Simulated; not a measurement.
System: CHO, net charge 0, doublet state. 
Geometry from a B3LYP-D3(BJ)/def2-TZVP optimisation:
```xyz
3

C     -0.0532    -0.0464    -0.5816
O     -0.0624     0.0024     0.5892
H      0.8184     0.2590    -1.2239
```
Charge 0, spin multiplicity 2.

Basis-set convergence of Hartree-Fock and MP2 correlation energies (hartree) with the program. Conventions: valence correlation only, UHF/UKS for unpaired electrons, spin-orbit terms neglected. No relativistic terms.

```tsv
basis	functions	E(HF)	E(corr, MP2)
def2-SVP	33	-113.15916	-0.29439
def2-TZVPP	76	-113.29831	-0.36544
def2-QZVPP	144	-113.30348	-0.39275
```

Task: Extrapolate the correlation energy of the two largest sets (X = 3 and 4) as X^-3.

Result: E(corr) = (64·(-0.39275) - 27·(-0.36544))/37 = -0.4127 Eh, an estimate of the basis-set limit. The largest set recovers 95.2 % of it.
